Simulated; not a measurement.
A geometry relaxed with B3LYP-D3(BJ)/def2-TZVP run with an electronic-structure code, charge 0, multiplicity 1:

```xyz
4

Al     0.0000     0.0000     0.0000
H      1.5165    -0.4381     0.0710
H     -1.1373    -1.0957    -0.0519
H     -0.3792     1.5338    -0.0191
```

Task: Write the SMILES and the bond lengths and angles.

Result: `[AlH3]`
Bonds (Å): Al1–H2 1.580, Al1–H3 1.580, Al1–H4 1.580. Angles (°): H2–Al1–H3 120.0, H2–Al1–H4 120.0, H3–Al1–H4 120.0.
